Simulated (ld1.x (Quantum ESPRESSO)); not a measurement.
## Am: ultrasoft pseudisation with LDA (PZ), scalar-relativistic reference atom.

- Element: americium (Am)
- Generator: ld1.x (Quantum ESPRESSO) 7.5
- Type: ultrasoft
- Functional: LDA (PZ)
- Relativity: scalar-relativistic
- Frozen core: [Xe] 4f14 5d10
- Valence charge: 17
- Reference configuration: 5f6 6s2 6p6 6d1 7s2 7p0
- Partial waves: 6s (bound): rcut 1.75, rcutus 2.25 bohr; 7s (bound): rcut 1.75, rcutus 2.25 bohr; 6p (bound): rcut 3.05, rcutus 3.40 bohr; 7p (bound, empty): rcut 3.05, rcutus 3.40 bohr; 6d (bound): rcut 4.25, rcutus 4.55 bohr; 6d channel at 0.6 Ry: rcut 4.25, rcutus 4.55 bohr; 5f (bound): rcut 1.30, rcutus 1.55 bohr; 5f channel at 0.9 Ry: rcut 1.30, rcutus 1.55 bohr
- Local potential: all-electron potential smoothed inside 4.40 bohr (lloc = -1)
- Core correction: none
- Augmentation charge: PSQ, radius 1.05 bohr

Poles of the logarithmic derivatives, all-electron (AE) and pseudo (PS). s: poles at -0.1, 2.1 (AE) and -0.1, 2.4 (PS) Ry. p: poles at 0.5, 3.0 (AE) and 0.5, 3.5 (PS) Ry. d: poles at -0.1, 1.6, 4.4 (AE) and -0.1, 1.7 (PS) Ry. f: poles at 1.2, 3.4 (AE) and 1.2, 3.8 (PS) Ry. Test radius 4.96 bohr.

* Cutoffs needed: 70 Ry and 110 Ry (the cutoffs (Ry, on a coarse ladder) from which the occupation-weighted sum of valence levels, in a spherical-Bessel basis at the reference potential, stays within 10 and 1 mRy of its value at 400 Ry)
* Ghost test: no extra level below or beside the all-electron valence levels (s, p, d, f tested) (spherical-Bessel basis up to 400 Ry, 20 bohr box)
* Configuration tests: test run stopped at test 1 of 9 (negative rho)
* Lowest eigenvalue of the overlap operator: 0.05 (p channel)
* Density cutoff estimated by the generator: 525 Ry

Cost: the run behind this took 1.5 s (wall time) on one thread (processor not recorded).
